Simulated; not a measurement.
Task: Numerical settings for the neptunium ion Np60+, [Ar] 3d10 4s2 4p3. All-electron calculation, Dirac Kohn-Sham, PBE, spin-unpolarised, spherical densities, finite nucleus; open shells fill j = l - 1/2 first; Fermi nuclear charge, rms radius 5.7436 fm. Program: a radial shooting solver on a logarithmic mesh with Libxc functionals. The defaults (mesh step 0.008 in ln r, mesh end at 40 bohr or more with all orbitals vanishing there, Anderson mixing 0.5 over 9 steps, a residual threshold with the energy settled to 1e-9 hartree or 1e-11 of itself, here a cap of 56 iterations) give E = -25872.694 hartree and 4p3/2 at -3913.9 eV in 15 iterations. Run on one thread of a shared host, so times are rough (Arm Neoverse V1): 0.1 s of CPU time, 0.1 s wall, 15 iterations on 2189 mesh points. One setting is changed at a time: mesh step in ln r 0.003; mesh step in ln r 0.012; mesh step in ln r 0.05; residual threshold 1e-05; residual threshold 0.01; mixing 1.5; linear mixing, mixing 0.2; linear mixing, mixing 0.05; mixing history 3; iteration cap 5. Which runs fail to converge, and which converge to a wrong energy?

Result: Not converged within the cap: linear mixing, mixing 0.2; linear mixing, mixing 0.05; iteration cap 5. No run marked as converged misses the energy by more than 1 mhartree.
